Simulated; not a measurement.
Reactions of CH$_{3}$Cl$_{2}$In, SMILES `Cl[CH](Cl)[InH2]`.

Isolated molecules relaxed with PBE0-D4/def2-TZVP; ΔE leaves out vibrations. CCSD(T)/CBS adds triple-zeta CCSD(T) − MP2 to the extrapolated MP2 energy (def2 sets, frozen cores). This one scheme is used for every species. Functionals use def2-TZVPP. Elements past krypton have def2 core potentials. For Ge, I, In, Se outer-core shells are correlated without core-valence functions, which leaves a few kJ/mol of doubt a bond. Scalar relativity is left out up to krypton. Each species was taken in one conformer, which may not be the lowest. Close contacts that the SMILES don't draw, and that count in the energies: In···N 2.39 Å in `N[SiH2][NH][InH2]`.

```tsv
reaction	HF/CBS(def2) (kJ/mol)	PBE-D4 (kJ/mol)	MP2/CBS(def2) (kJ/mol)
`Cl[CH](Cl)[InH2]` + `NCOC[SiH3]` → `NC[O][InH2]` + `[SiH3]CC(Cl)Cl`	-120	-123	-137
`Cl[CH](Cl)[InH2]` + `N[SiH2]N` → `N[SiH2][NH][InH2]` + `ClCCl`	-69	-63	-77
`Cl[CH](Cl)[InH2]` + HI → `ClC(Cl)I` + `[InH3]`	59	49	52
`Cl[CH](Cl)[InH2]` + `CCC=O` → `O=[CH][InH2]` + `CCC(Cl)Cl`	32	23	32
`Cl[CH](Cl)[InH2]` + H₂Se → `[SeH][InH2]` + `ClCCl`	-162	-138	-140
`Cl[CH](Cl)[InH2]` + `C[NH][GeH3]` → `C[N]([GeH3])[InH2]` + `ClCCl`	-46	-45	-56
`Cl[CH](Cl)[InH2]` + `CCO` → `CC[O][InH2]` + `ClCCl`	-59	-51	-51
```

(1) Give the CCSD(T)/CBS values in the same order. (An estimate is asked.)

Largest T1 diagnostic: 0.017, for `O=[CH][InH2]`.

Answers

(1) The program gave: -130, -77, 56, 29, -138, -53, -52 kJ/mol.

Wall times of runs on species here (2 to 14 atoms): PBE-D4/def2-TZVPP single point (19 runs), 0.4 to 4.5 s each on 2 to 4 threads, plus one NVIDIA H100 GPU for one of the runs; PBE0-D4/def2-TZVP vibrational analysis (16 runs), 3.6 s to 5.3 min each on 2 to 4 threads, plus one NVIDIA H100 GPU for one of the runs. They ran on various AMD EPYC and Arm Neoverse processors (where recorded). Some hosts and some GPUs were shared, and the program was a development build.
